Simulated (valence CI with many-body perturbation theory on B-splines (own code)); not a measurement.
Energy levels of At XLVII

Computed by valence CI with perturbative core correlation (CI+MBPT): three valence electrons over a frozen Dirac-Fock core [Kr], a basis of 7 s, 7 p, 8 d, 6 f, 4 g, 1 h functions for each j, with the one-electron correlation potential Σ1, the two-electron term Σ2, the three-electron term Σ3, Breit, model QED; selected CI, second order for the rest, scaled by the run's own slope (own B-spline code, finite nucleus).

The last digits are not significant, and no measured levels were compared; by estimate large intervals hold to a few tenths of a per cent, small ones and those within an open d or f shell to about a per cent. Only levels of the ground parity were solved; by the run's estimate the other parity begins above the list, which can be wrong where configurations are misplaced.

Levels 1 to 19 of 19, with energies above the lowest level, (4d3/2^3) J=3/2. "Leading %" is the weight of the configuration and term that name the level; weights of strongly mixed levels are sums over their largest components and can fall short, so below about 35 % the name and the second component can differ from the true leading terms, or belong to a minority configuration. In the jj column 3d3/2^4 stands for four electrons in 3d with j = 3/2.

```
No.  Configuration  Term     J  E (eV)  Leading %  Second component             Leading jj
  1            4d3    4F   3/2    0.00         43       40 % 4d3 2D         4d3/2^3 (99 %)
  2            4d3    4F   5/2   34.73         81       17 % 4d3 2D   4d3/2^2 4d5/2 (99 %)
  3            4d3    4P   3/2   37.43         38       33 % 4d3 4F   4d3/2^2 4d5/2 (99 %)
  4            4d3    2G   7/2   39.77         50       30 % 4d3 4F   4d3/2^2 4d5/2 (98 %)
  5            4d3    2H   9/2   39.82         48       41 % 4d3 2G  4d3/2^2 4d5/2 (100 %)
  6            4d3    4P   1/2   40.04         57       43 % 4d3 2P  4d3/2^2 4d5/2 (100 %)
  7            4d3    2D   5/2   50.90         46       30 % 4d3 4P   4d3/2^2 4d5/2 (97 %)
  8            4d3    4F   7/2   73.72         68       29 % 4d3 2G   4d3/2 4d5/2^2 (99 %)
  9            4d3    4F   9/2   76.16         50       40 % 4d3 2H   4d3/2 4d5/2^2 (99 %)
 10            4d3    4P   3/2   78.13         40       37 % 4d3 2D  4d3/2 4d5/2^2 (100 %)
 11            4d3    2P   1/2   79.57         57       43 % 4d3 4P  4d3/2 4d5/2^2 (100 %)
 12            4d3    4P   5/2   79.95         43       34 % 4d3 2D   4d3/2 4d5/2^2 (97 %)
 13            4d3    2H  11/2   80.72        100                    4d3/2 4d5/2^2 (100 %)
 14            4d3    2D   5/2   84.41         44       42 % 4d3 2F   4d3/2 4d5/2^2 (98 %)
 15            4d3    2F   7/2   84.64         77       21 % 4d3 2G   4d3/2 4d5/2^2 (99 %)
 16            4d3    2D   3/2   93.98         81       14 % 4d3 2P   4d3/2 4d5/2^2 (97 %)
 17            4d3    2G   9/2  115.04         49       39 % 4d3 4F         4d5/2^3 (99 %)
 18            4d3    2P   3/2  121.12         43       40 % 4d3 2D         4d5/2^3 (98 %)
 19            4d3    2D   5/2  125.99         59       22 % 4d3 2F         4d5/2^3 (98 %)
```

The ionisation energy to 4d2 3F_2 of the next ion comes out as 2440.5 eV (NIST: 2439 ± 4 eV (theoretical)). All 19 levels together are meant to be complete up to 131.03 eV.

The calculation behind this took 38 s of wall time on one thread of Arm Neoverse V1. The host was shared with other jobs, which can slow a run.
